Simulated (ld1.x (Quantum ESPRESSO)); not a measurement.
Building the TM potential for francium (Fr) (PBE, fully relativistic).

francium (Fr), norm-conserving Troullier–Martins (Kleinman–Bylander form), made with ld1.x (Quantum ESPRESSO) 7.5 (PBE, fully relativistic). Core [Xe] 4f14 5d10, reference 6s2 6p6 7s1 7p0. Waves: 6s (bound): rc 2.50 bohr; 6p (bound): rc 2.95 bohr; 6d channel at 0.05 Ry: rc 3.15 bohr. Local part: the d channel. Core correction: a·sin(br)/r model core inside 1.80 bohr.

Open shells are filled in proportion to 2j + 1 (rel_dist='average').

Occupied shells without a wave of their own: 7s. They enter only through the test configuration that unscreens the potential, and ld1.x also counts them in the model core charge.

Estimate the cutoffs (Ry, on a coarse ladder) from which the occupation-weighted sum of valence levels, in a spherical-Bessel basis at the reference potential, stays within 10 and 1 mRy of its value at 400 Ry.

21 Ry and 30 Ry.

What does a ghost test show?

No extra level below or beside the all-electron valence levels (s, p1/2, p3/2, d3/2, d5/2, f tested).

Which valence shell sets the plane-wave cutoff?

6s: its level needs 30 Ry to come within 1 mRy, against 15 Ry for 6p.

Tests: 6s2 6p6 7s0 7p0; 6s2 6p6 7s0.5 7p0; 6s2 6p6 7s0 7p1; 6s2 6p5 7s1 7p0; 6s1 6p6 7s1 7p0. Which has the largest error in its energy relative to the reference configuration, and how large is it?

6s2 6p6 7s0 7p0, with -342 meV (all-electron minus pseudo) on +4.03 eV.

ld1.x takes every shell without a wave as core, so the model core holds the 7s electrons as well and exchange and correlation see them twice. This cancels in the reference configuration, but the file is broken for other ones, and its errors say nothing about a proper core correction.

Cost: the run behind this needed 3.9 s on one thread (processor not recorded).
